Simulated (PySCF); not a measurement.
An unknown is described by computed data only.

Formula: C3H6F2O2Si.

- 13C NMR: chemical shifts (computed TMS as zero) by class: 180.3 (1 C), 119.3 (1 C), 42.7 (1 C) ppm [GIAO CAM-B3LYP/pcSseg-1]
- Rotational structure: rotational constants A, B, C: 5.114, 0.708, 0.687 GHz [PBE0-D3(BJ)/def2-SVP]
- Dipole: 2.64 D [CAM-B3LYP/def2-SVPD]
- Polarisability: 70.1 au [CAM-B3LYP/def2-SVPD]
- UV, strongest line: among the 10 lowest singlet transitions: S5 at 8.29 eV (150 nm, f = 0.070) [TDDFT CAM-B3LYP/def2-SVPD]
- 1H NMR: chemical shifts (computed TMS as zero) by class: 6.27 (1 H), 4.76 (3 H), 2.67 (2 H) ppm [GIAO CAM-B3LYP/pcSseg-1]
- UV, first state: lowest singlet excitation: 5.92 eV (210 nm, f = 0.000) [TDDFT CAM-B3LYP/def2-SVPD]
- NMR, other nuclei: isotropic shieldings of nuclei other than C and H, by class: -120 (1 O), 130 (1 O), 314 (2 F), 377 (1 Si) ppm [GIAO CAM-B3LYP/pcSseg-1]
- Triplet: lowest triplet excitation (Tamm–Dancoff): 5.42 eV [TDA CAM-B3LYP/def2-SVPD]

Gas-phase values; electronic properties from PySCF, density fitting. Levels stand in brackets. The structure is a single PBE0-D3(BJ)/def2-SVP conformer in the gas phase; no vibrational or solvent corrections. NMR classes are plain means over equivalent atoms (diastereotopic ones count apart unless rotation or inversion swaps them), as if these changed places fast.

Question: Give a SMILES that accounts for the data.

Answer: Numbering: `[O:1]=[C:2]([CH2:3][CH:4]([F:5])[F:6])[O:7][SiH3:8]`. Its formula, C3H6F2O2Si, gives 1 degree of unsaturation: 0 rings and 1 π bond in the structure found. 3 carbons fall into 3 classes; from least to most shielded: carbonyl carbon [C2] (180.3 ppm), CHF2 carbon [C4] (119.3 ppm), sp3 carbon next to a carbonyl [C3] (42.7 ppm). Hydrogen classes from least to most shielded: 1 H on a CHF2 carbon, C4 (6.27 ppm), 3 H on an oxygen-bound silicon, Si8 (4.76 ppm), 2 H on an sp3 carbon next to a carbonyl, C3 (2.67 ppm). The other shieldings belong to: -120 ppm, carbonyl oxygen [O1]; 130 ppm, oxygen singly bound to a carbonyl carbon [O7]; 314 ppm, fluorine of a CF2 group [F5/F6]; 377 ppm, oxygen-bound silicon [Si8]. The optimised geometry has point group C1 and is an asymmetric top. Structure: `O=C(CC(F)F)O[SiH3]`. Computed isomers that give other values at the same levels: `C=C(O[SiH3])OC(F)F` (lowest singlet excitation: 6.35 eV (195 nm, f = 0.016)). The assignments are read from this structure; whether some other isomer fits the data as well wasn't checked.

Conformer computed: `[O:1]=[C:2]([CH2:3][CH:4]([F:5])[F:6])[O:7][SiH3:8]`: O1–C2–C3–C4 -26°, C2–C3–C4–F5 -72°, O1–C2–O7–Si8 0°.

Wall times with 14 atoms in the input: CAM-B3LYP/pcSseg-1 NMR shielding, 72 s; PBE0-D3(BJ)/def2-SVP geometry optimisation, 2.8 min; TDDFT CAM-B3LYP/def2-SVPD (2 runs), 4.1 to 11 min each. They ran on one thread of Intel Xeon at 2.5 GHz. The times give a sense of scale, and aren't a controlled comparison. The hosts were shared with other jobs, which can slow a run.
